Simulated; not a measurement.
Harmonic frequencies (cm⁻¹) at PBE0-D4/def2-TZVP from the program: 52, 77, 144, 224, 304, 354, 441, 469, 561, 639, 641, 736, 796, 827, 951, 1015, 1153, 1288, 1332, 1379, 1443, 1448, 1604, 1956, 1959, 2140, 3000, 3035, 3091, 3149.

Each molecule was computed in one conformer, which needn't be the lowest.

Q: Which molecule is it?
A. `C[SiH2][GaH2]`
B. `[SiH3][SiH]1[CH2][SbH]1`
C. `CB/N=[CH]\[GaH2]`
D. `C1C[SiH2]1`

A: C.

Wall-clock times of runs on species here: PBE0-D4/def2-TZVP vibrational analysis (4 runs), 1.8 to 3.8 min each. They ran on 2 to 4 threads of Arm Neoverse V1 or Intel Xeon Platinum 8175M (where recorded). Some shared hosts; development build.
